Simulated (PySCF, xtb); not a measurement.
C6H5O, SMILES Oc1c[c]ccc1, multiplicity 2. One conformer was computed; it need not be the lowest.

Harmonic wavenumbers (cm⁻¹) from GFN2-xTB run with xtb at its own minimum, in rising order: 204, 377, 383, 394, 479, 485, 582, 615, 749, 802, 835, 853, 894, 964, 1072, 1097, 1130, 1166, 1202, 1265, 1305, 1415, 1460, 1528, 1614, 3050, 3068, 3091, 3097, 3515.

Task: What does PBE0-D3(BJ)/def2-SVP (PySCF) give at its own minimum? (An estimate is asked for; the answer gives what the named calculation found.)

Result: 229, 381, 416, 432, 526, 540, 621, 674, 755, 834, 846, 870, 980, 993, 1059, 1088, 1161, 1183, 1257, 1333, 1398, 1478, 1528, 1634, 1693, 3189, 3207, 3218, 3225, 3882. Paired by order, the mean absolute difference is 66 cm⁻¹ and the zero-point energies are 55.3 and 58.1 kcal/mol.
